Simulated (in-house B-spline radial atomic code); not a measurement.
Ionisation energies along the 76-electron series, configuration [Xe] 4f14 5d8, as differences of self-consistent energies. Dirac energy differences include first-order Breit, QED and recoil terms. NIST's values go from ground level to ground level; the uncertainty of those that are theory runs from under 0.1 % in few-electron ions to several per cent in heavy many-electron ones. Computed with a radial B-spline atomic code at the basis-set limit: Dirac-Hartree-Fock, average of the configuration, finite nuclei.

For ions that NIST doesn't list, the configuration is carried over from the isoelectronic series.

| ion | configuration after | ionisation energy (eV) | IE/(q+1)² (eV) | Breit and QED recoil part (eV) | tabulated value (eV) | tabulated kind | computed minus tabulated (eV) |
| --- | --- | --- | --- | --- | --- | --- | --- |
| Ds34+ | [Xe] 4f14 5d7 | 1181.2 | 0.96424 | -0.7837 | 1165 | tabulated theory | 16.2 |
| Rg35+ | [Xe] 4f14 5d7 | 1236.8 | 0.95432 | -0.83784 | - | - | - |
| Cn36+ | [Xe] 4f14 5d7 | 1293.6 | 0.9449 | -0.89416 | - | - | - |
| Fl38+ | [Xe] 4f14 5d7 | 1410.6 | 0.92739 | -1.0134 | - | - | - |
| Mc39+ | [Xe] 4f14 5d7 | ? | ? | ? | - | - | - |
| Lv40+ | [Xe] 4f14 5d7 | ? | ? | ? | - | - | - |
| Ts41+ | [Xe] 4f14 5d7 | 1594.7 | 0.90405 | -1.2095 | - | - | - |
| Og42+ | [Xe] 4f14 5d7 | 1658.5 | 0.89695 | -1.2796 | - | - | - |

Q: Fill in the row of Mc39+.

A: ionisation energy (eV): 1470.8; IE/(q+1)² (eV): 0.91925; Breit and QED recoil part (eV): -1.0765.

Q: Fill in the row of Lv40+.

A: ionisation energy (eV): 1532.2; IE/(q+1)² (eV): 0.91148; Breit and QED recoil part (eV): -1.1418.

Where a p, d or f electron is removed, the computed value is a mean over both j, so it misses the tabulated one by a part of the spin-orbit splitting; averaging over terms and missing correlation add to the gap, relatively most at low charge.

Cost: 16 timed runs behind this needed 0.73 to 1.3 s of wall time each (median 1.2 s), on one thread (processor not recorded).
